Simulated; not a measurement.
A set of 12 reactions (redistribution), with CCSD(T)/CBS values in kJ/mol:

| reaction | ΔE |
| --- | --- |
| `F[SiH2][AlH][Cl]` + `C[SiH2]N[SiH3]` → `C[SiH2]N[SiH2]F` + `[SiH3][AlH][Cl]` | -46.0 |
| `F[SiH2][AlH][Cl]` + `C#[C][Zr]([Cl])([Cl])[Cl]` → `C#C[SiH2][AlH][Cl]` + `[F][Zr]([Cl])([Cl])[Cl]` | -68.1 |
| `F[CH2][GaH][SnH3]` + `CO[SiH2]N` → `N[SiH2][O][SnH3]` + `[CH3][GaH][CH2]F` | -72.7 |
| `[SiH3][GeH2][SiH3]` + `BN(C)[SiH2]F` → `F[SiH2][GeH2][SiH3]` + `BN(C)[SiH3]` | 29.3 |
| `CBN[SiH3]` + `C=C(F)O[SiH2]C` → `C=C(F)O[SiH3]` + `CBN[SiH2]C` | 3.6 |
| `B[SiH2][CH2][GeH3]` + `O/C=C/BF` → `B[SiH2]/C=C/O` + `FB[CH2][GeH3]` | 27.8 |
| `CB[Te][AlH2]` + `[CH3][Ge]([CH3])([F])[F]` → `[CH3][Ge]([F])([F])[AlH2]` + `CB[Te]C` | 127.1 |
| `F[SiH](Cl)O[SiH3]` + `CO[SiH](C)O` → `CO[SiH](Cl)O[SiH3]` + `C[SiH](O)F` | -8.1 |
| `B[SiH2][CH2][GeH3]` + `CB(O)[SiH3]` → `B[SiH2]B(C)[SiH3]` + `O[CH2][GeH3]` | 260.0 |
| `FB(Cl)O[SiH3]` + `CB(O)OCF` → `OB([SiH3])OCF` + `COB(F)Cl` | 215.8 |
| `F[SiH2][AlH][Cl]` + `C[SiH](F)N=C=O` → `[CH3][AlH][SiH2]F` + `O=C=N[SiH](F)Cl` | 77.3 |
| `N[SiH](O)Br` + `N[SiH2]O[SiH3]` → `N[SiH2]O[SiH](N)O` + `[SiH3]Br` | -17.8 |

Program: an electronic-structure code. Geometries: PBE0-D4/def2-TZVP. ΔE: electronic, gas phase. CCSD(T)/CBS adds triple-zeta CCSD(T) − MP2 to the extrapolated MP2 energy (def2 sets, frozen cores). This one scheme is used for every species. Double bonds are as drawn, so ΔE can hold a change between cis and trans. Functionals use def2-TZVPP. B3LYP here is the variant with VWN-RPA as its local correlation; programs differ in this. def2 core potentials past Kr. For Br, Ga, Ge, Sn, Te, Zr outer-core shells are correlated without core-valence functions, which leaves a few kJ/mol of doubt a bond. Scalar relativity is left out up to krypton. One conformer a species, not always the lowest.

(1) Give the mean, mean absolute and largest difference (level minus CCSD(T)/CBS, kJ/mol) for: PBE-D4, PBE0-D4, B3LYP-D4, ωB97M-V, B2PLYP, PBE, r2SCAN, HF/def2-TZVPP, SCS-MP2/def2-TZVPP, CCSD/def2-TZVPP, HF/def2-QZVPP, MP2/def2-QZVPP, SCS-MP2/def2-QZVPP, MP2/CBS(def2). (Best estimate.)

The largest T1 diagnostic in the set is 0.016, for `[F][Zr]([Cl])([Cl])[Cl]` (customary mark 0.02).

CCSD(T)/CBS is a level of theory with its own doubt, and the functionals carry their triple-zeta basis error, so these figures describe this set and don't rank the functionals.

Answers

(1) The program gave:
```json
{"level": "PBE-D4", "mean": "-7.5", "mean absolute": "11.1", "largest": "-27.0"}
{"level": "PBE0-D4", "mean": "-3.4", "mean absolute": "6.7", "largest": "18.4"}
{"level": "B3LYP-D4", "mean": "-0.5", "mean absolute": "5.0", "largest": "14.3"}
{"level": "ωB97M-V", "mean": "-0.6", "mean absolute": "2.6", "largest": "-8.6"}
{"level": "B2PLYP", "mean": "1.4", "mean absolute": "2.4", "largest": "8.0"}
{"level": "PBE", "mean": "-6.6", "mean absolute": "11.2", "largest": "-25.5"}
{"level": "r2SCAN", "mean": "-2.7", "mean absolute": "4.6", "largest": "-18.5"}
{"level": "HF/def2-TZVPP", "mean": "12.7", "mean absolute": "12.9", "largest": "71.1"}
{"level": "SCS-MP2/def2-TZVPP", "mean": "2.8", "mean absolute": "3.2", "largest": "8.6"}
{"level": "CCSD/def2-TZVPP", "mean": "2.6", "mean absolute": "2.6", "largest": "12.0"}
{"level": "HF/def2-QZVPP", "mean": "12.6", "mean absolute": "12.7", "largest": "71.1"}
{"level": "MP2/def2-QZVPP", "mean": "1.4", "mean absolute": "5.2", "largest": "-15.4"}
{"level": "SCS-MP2/def2-QZVPP", "mean": "2.6", "mean absolute": "3.7", "largest": "8.6"}
{"level": "MP2/CBS(def2)", "mean": "1.3", "mean absolute": "5.3", "largest": "-15.6"}
```

Wall-clock times of runs on species here (5 to 15 atoms): PBE-D4/def2-TZVPP single point (45 runs), 0.8 to 15 s each on 2 to 4 threads, plus one NVIDIA H100 GPU for 4 of the runs; B3LYP-D4/def2-TZVPP single point (45 runs), 1.2 to 12 s each on 2 to 4 threads, plus one NVIDIA H100 GPU for 4 of the runs; wB97M-V/def2-TZVPP single point (45 runs), 3.5 to 24 s each on 2 to 4 threads, plus one NVIDIA H100 GPU for 4 of the runs; MP2/def2-QZVPP single point (42 runs), 3.5 to 55 s each on 2 to 4 threads, plus one NVIDIA H100 GPU for 4 of the runs; PBE0-D4/def2-TZVP relaxation (45 runs), 5.5 s to 4.9 min each on 2 to 4 threads, plus one NVIDIA H100 GPU for 5 of the runs; PBE0-D4/def2-TZVP vibrational analysis (29 runs), 20 s to 5.2 min each on 2 to 4 threads. They ran on various AMD EPYC, Arm Neoverse and Intel Xeon processors (where recorded). Some hosts and some GPUs were shared, and the program was a development build.
